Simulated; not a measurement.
Compare A (`C/C=C/C(=O)OC`) with its isomer B (`CC(=O)CC(C)=O`).

Gas-phase electronic energies from the program, PBE0-D4/def2-TZVP geometries. CCSD(T)/CBS is the MP2 limit (def2-TZVPP, def2-QZVPP) plus CCSD(T) − MP2 in def2-TZVPP, frozen cores. Functionals use def2-TZVPP. B3LYP here is the variant with VWN-RPA as its local correlation; programs differ in this. One conformer a species, not always the lowest.

A:

```xyz
15

C     1.9425    2.2247   -0.4825
C     0.6945    1.4853   -0.1744
C     0.5751    0.1614   -0.1412
C    -0.7178   -0.4664    0.1774
O    -1.7452    0.1110    0.4281
O    -0.6138   -1.8057    0.1552
C    -1.8135   -2.5081    0.4514
H     1.7987    2.8749   -1.3514
H     2.2152    2.8809    0.3501
H     2.7778    1.5527   -0.6846
H    -0.1977    2.0692    0.0425
H     1.4114   -0.4987   -0.3441
H    -2.5935   -2.2600   -0.2701
H    -1.5631   -3.5652    0.3924
H    -2.1708   -2.2560    1.4511
```

B:

```xyz
15

C    -0.922    1.013   -1.759
C     0.183    0.170   -1.199
O     0.613   -0.811   -1.751
C     0.715    0.593    0.164
C    -0.127   -0.123    1.212
C     0.365   -1.475    1.632
O    -1.143    0.372    1.628
H    -0.530    2.002   -2.011
H    -1.343    0.547   -2.648
H    -1.692    1.164   -0.997
H     1.760    0.292    0.230
H     0.601    1.667    0.311
H     1.300   -1.363    2.188
H     0.595   -2.074    0.746
H    -0.376   -1.972    2.255
```

Problem. Which isomer does CCSD(T)/CBS put lower? Give the gap. (Estimate.)

Solution. The program gave: B, by 21.2 kJ/mol.

Problem. Give E(B) − E(A) in kJ/mol with MP2/def2-TZVPP, CCSD/def2-TZVPP, LDA (SPW92), B3LYP, B3LYP-D4, B2PLYP, r2SCAN-D4. (An estimate is asked.)

Solution. Computed: MP2/def2-TZVPP -24.0, CCSD/def2-TZVPP -22.1, LDA (SPW92) -10.9, B3LYP -13.3, B3LYP-D4 -18.0, B2PLYP -17.3, r2SCAN-D4 -20.1. None reverses the order clearly.

Problem. Does the order hold for the free energy at 298.15 K (harmonic terms from PBE0-D4)? (An estimate is asked.)

Solution. Computed: Yes: G(B) − G(A) = -25.7 kJ/mol, for one conformer each. Modes under 60 cm⁻¹, often nearly free rotors, make the harmonic entropy too high.

Largest T1 diagnostic: 0.015.

At CCSD(T), def2-SVP lies −3.3 kJ/mol from the extrapolated value and def2-TZVPP −0.3 kJ/mol. The D4 term adds −4.8 kJ/mol with B3LYP and −2.7 kJ/mol with PBE0; it sums over pairs of atoms, weighted by their polarisabilities, and B3LYP, whose exchange is more repulsive, gets the larger term.

Wall-clock times of runs on species here (15 atoms): PBE0-D4/def2-TZVPP single point (2 runs), 3 to 5.5 s each on 2 to 8 threads, plus one NVIDIA H100 GPU for one of the runs; B3LYP-D4/def2-TZVPP single point (2 runs), 4.4 to 5 s each on 2 to 8 threads, plus one NVIDIA H100 GPU for one of the runs; MP2/def2-QZVPP single point (2 runs), 8 to 47 s each on 2 to 8 threads, plus one NVIDIA H100 GPU for one of the runs; CCSD(T)/def2-TZVPP single point (2 runs), 18 s to 9.1 min each on 2 to 8 threads, plus one NVIDIA H100 GPU for one of the runs. They ran on AMD EPYC 7R13 or Arm Neoverse V1. The hosts and some GPUs were shared with other jobs. The program was a development build.
